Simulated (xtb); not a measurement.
C2Cl2O2Pt, singlet, at a GFN2-xTB geometry (such geometries of metal compounds can be far from the true shape).

The xtb input:
```
$ xtb mol.xyz --gfn 0 --alpb cs2 --json

# file mol.xyz
7

Pt     0.00000000     0.00000000    -0.00000000
Cl     2.12263974    -0.92553606     0.00158690
Cl    -2.12263974     0.92553606    -0.00158690
O      1.14019065     2.79347552     0.02902722
C      0.72643614     1.74604345     0.01820497
O     -1.14019065    -2.79347552    -0.02902722
C     -0.72643614    -1.74604345    -0.01820497
```

**Question.** Give the partial charges in atom order at the level xtb with GFN0-xTB with ALPB(cs2).

**Answer.** Pt1 0.56, Cl2 -0.14, Cl3 -0.14, O4 -0.28, C5 0.13, O6 -0.28, C7 0.13

**Question.** What is the computed HOMO-LUMO gap (GFN0-xTB with ALPB(cs2))?

**Answer.** 3.23 eV

**Question.** Give the total energy at the level GFN0-xTB with ALPB(cs2).

**Answer.** -23.671692 Ha
